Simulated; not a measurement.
Reactions of `CC(C)N`.

Isolated molecules relaxed with PBE0-D4/def2-TZVP; ΔE leaves out vibrations. CCSD(T)/CBS adds triple-zeta CCSD(T) − MP2 to the extrapolated MP2 energy (def2 sets, frozen cores). This one scheme is used for every species. DFT in def2-TZVPP. Triplets are unrestricted, without spin–orbit coupling. def2 core potentials past Kr. For I, Sn outer-core shells are correlated without core-valence functions, which leaves a few kJ/mol of doubt a bond. Each species was taken in one conformer, which may not be the lowest.

```json
{"reaction": "`CC(C)N` + H₂O → `CC(N)O` + CH₄", "CCSD(T)/CBS(def2) (kJ/mol)": "14"}
{"reaction": "`CC(C)N` + `OC=S` → `COC=S` + `CCN`", "CCSD(T)/CBS(def2) (kJ/mol)": "?"}
{"reaction": "`CC(C)N` + `[OH][Sn][Cl]` → `CC(C)[O][Sn][Cl]` + NH₃", "CCSD(T)/CBS(def2) (kJ/mol)": "-5"}
{"reaction": "`CC(C)N` → `[CH2]` (triplet) + `CCN`", "CCSD(T)/CBS(def2) (kJ/mol)": "?"}
{"reaction": "`CC(C)N` + H₂S → `CC(N)S` + CH₄", "CCSD(T)/CBS(def2) (kJ/mol)": "8"}
{"reaction": "`CC(C)N` + `CNB(F)F` → `CN(C)B(F)F` + `CCN`", "CCSD(T)/CBS(def2) (kJ/mol)": "37"}
{"reaction": "`CC(C)N` + H–F → `CC(N)F` + CH₄", "CCSD(T)/CBS(def2) (kJ/mol)": "-2"}
{"reaction": "`CC(C)N` + `N=O` → `CN=O` + `CCN`", "CCSD(T)/CBS(def2) (kJ/mol)": "-2"}
{"reaction": "`CC(C)N` + HI → `CC(C)I` + NH₃", "CCSD(T)/CBS(def2) (kJ/mol)": "?"}
{"reaction": "`CC(C)N` → `CN(C)C`", "CCSD(T)/CBS(def2) (kJ/mol)": "64"}
```

Task: Fill in the missing values. (Best estimate.)

Result: the program gave: `CC(C)N` + `OC=S` → `COC=S` + `CCN`: +54.8 kJ/mol; `CC(C)N` → `[CH2]` (triplet) + `CCN`: +449.0 kJ/mol; `CC(C)N` + HI → `CC(C)I` + NH₃: -37.4 kJ/mol.

Largest T1 diagnostic: 0.018, for `OC=S`.

Wall-clock times of runs on species here (2 to 13 atoms): PBE0-D4/def2-TZVPP single point (22 runs), 0.15 to 4 s each on 2 to 4 threads, plus one NVIDIA H100 GPU for one of the runs; PBE0-D4/def2-TZVP vibrational analysis (21 runs), 0.8 s to 3.2 min each on 2 to 4 threads. They ran on various AMD EPYC, Arm Neoverse and Intel Xeon processors (where recorded). Some hosts and some GPUs were shared with other jobs. The program was a development build.
